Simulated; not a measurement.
Reactions of `BC1=C[SiH2]O1`.

Gas-phase electronic energies from the program, PBE0-D4/def2-TZVP geometries. CBS: MP2 limit from def2 TZ/QZ plus the TZ coupled-cluster correction, frozen cores. This one scheme is used for every species. DFT in def2-TZVPP. For As, Ge outer-core shells are correlated without core-valence functions, which leaves a few kJ/mol of doubt a bond. Scalar relativity is left out up to krypton. Each species was taken in one conformer, which may not be the lowest. Close contacts that the SMILES don't draw, and that count in the energies: H···B 1.36 Å in `B[As](C)[SiH3]`.

```
                                                             reaction  MP2/CBS(def2) (kJ/mol)  ωB97X-V (kJ/mol)
`BC1=C[SiH2]O1` + `O[SiH2][GeH3]` → `BO[SiH2][GeH3]` + `C1=C[SiH2]O1`                    -119              -122
                    `BC1=C[SiH2]O1` + `CBS` → `BSBC` + `C1=C[SiH2]O1`                     -55               -51
                        `BC1=C[SiH2]O1` + H–F → `FC1=C[SiH2]O1` + BH₃                      87                58
 `BC1=C[SiH2]O1` + `C[AsH][SiH3]` → `B[As](C)[SiH3]` + `C1=C[SiH2]O1`                     -36               -17
              `BC1=C[SiH2]O1` + `C=C=CN` → `BNC=C=C` + `C1=C[SiH2]O1`                    -135              -133
        `BC1=C[SiH2]O1` + `C[SiH2]BO` → `BC[SiH2]BO` + `C1=C[SiH2]O1`                      -3                -2
  `BC1=C[SiH2]O1` + `N=C([SiH3])S` → `BSC(=N)[SiH3]` + `C1=C[SiH2]O1`                     -79               -77
```

(1) Give the CCSD(T)/CBS values in the same order. (An estimate is asked.)

Largest T1 diagnostic: 0.015, for `BSC(=N)[SiH3]`.

## Answers

(1) The calculation gave: -118, -51, 82, -22, -133, 0, -77 kJ/mol.

Wall-clock times of runs on species here (2 to 13 atoms): PBE0-D4/def2-TZVPP single point (17 runs), 0.15 to 7 s each; wB97X-V/def2-TZVPP single point (17 runs), 0.4 to 14 s each; PBE0-D4/def2-TZVP relaxation (17 runs), 0.76 to 90 s each; CCSD(T)/def2-TZVPP single point (17 runs), 0.25 s to 9.9 min each; PBE0-D4/def2-TZVP vibrational analysis (13 runs), 1.2 s to 3.3 min each. They ran on 2 to 4 threads of various AMD EPYC, Arm Neoverse and Intel Xeon processors (where recorded). Some hosts were shared, and the program was a development build.
